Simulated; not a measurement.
A geometry optimisation was started from the structure below. TeH(CH3), start shape: bent 150.

```xyz
6

Te     1.2806     0.0000    -0.4888
H      2.9114     0.0000    -0.0518
C     -0.7844     0.0000     0.0645
H     -1.4018     0.0000    -0.8338
H     -1.0029    -0.8898     0.6549
H     -1.0029     0.8898     0.6549
```
Charge 0, spin multiplicity 1.

Question: Where does a relaxation with PBE/def2-TZVP with def2 ECPs, restricted as run take it?

Answer: After 9 energy evaluations the energy has fallen by 40.8 kcal/mol and the intended bonds are there, in a shape that is bent, 93°. The end point (Cs): minimum.

Final distances Te1–H2 1.674 Å, Te1–C3 2.167 Å; angles at Te1 93°.

Bonds are judged by distance (1.2 times the sum of covalent radii, 1.32 for bridging hydrogen, 1.5 where pieces are held stiffly; atoms across a flat four-ring of two O, N, S or halogen bridges, and doubly bridged s-block atoms, are not joined).
